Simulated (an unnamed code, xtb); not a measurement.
One start relaxed at several levels (xtb for GFN2-xTB, else the unnamed code in def2-TZVP with def2 ECPs; correlated levels with the program's default frozen cores; the unnamed code runs restricted): [PbH3]+, start shape: trigonal planar.

```xyz
4

Pb     0.0000     0.0000     0.0000
H     -0.0903     1.2582    -1.1549
H     -1.3613    -0.3739     0.9653
H      1.4516    -0.8843     0.1895
```
Charge +1, spin multiplicity 1.

Bonds are judged by distance (1.2 times the sum of covalent radii, 1.32 for bridging hydrogen, 1.5 where pieces are held stiffly; atoms across a flat four-ring of two O, N, S or halogen bridges, and doubly bridged s-block atoms, are not joined).

| level | first stationary point | lowering from it (kcal/mol) | final structure | point group | Pb–H bonds (Å) | lowest mode (cm⁻¹) | rough cost (core-s, shared machine) |
|---|---|---|---|---|---|---|---|
| GFN2-xTB | minimum | 0.0 | same bonds, trigonal planar | D3h | 1.772 | 561 | - |
| HF | minimum | 0.0 | same bonds, trigonal planar | D3h | 1.718 | 636 | 10 |
| MP2 | minimum | 0.0 | same bonds, trigonal planar | D3h | 1.716 | 593 | 20 |
| CCSD(T) | minimum | 0.0 | same bonds, trigonal planar | D3h | 1.734 | 587 | 80 |

Spin–orbit coupling is left out, which matters for heavy atoms.
CCSD(T): Frozen orbitals beyond the core potentials: 4.
